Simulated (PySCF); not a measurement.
Ga(Cp) (C₅H₅Ga), SMILES [Ga+].c1cc[cH-]c1 (of its parts, which are bonded in the computed structure), neutral, multiplicity 1.

Geometry optimised at TPSSh-D3(BJ)/def2-SVP. The isomer is the one that the SMILES or the coordinates give; other isomers of the formula were not compared.

Two levels are set side by side: PBE/def2-TZVP (PySCF) and ωB97X/def2-TZVP (PySCF). Same geometry, gas phase. Differences are taken from unrounded values.

| quantity | ωB97X | PBE | PBE minus ωB97X |
|---|---|---|---|
| orbital gap (eV) | 10.70 | 5.18 | -5.52 |
| highest occupied level (eV) | -9.07 | -5.96 | 3.11 |
| lowest empty level (eV) | 1.63 | -0.79 | -2.41 |
| dipole moment (D) | 0.22 | 0.08 | -0.14 |
| mean polarisability (bohr³) | 85.8 | 86.9 | 1.1 |

PBE's occupied levels lie high since its potential decays too fast outside the molecule; exact exchange lowers them and widens the gap. Differences between two approximate levels are no errors against the true value.

Rough cost on one machine, each run with all the roots and properties that it gave: ωB97X against PBE within a factor of 2.
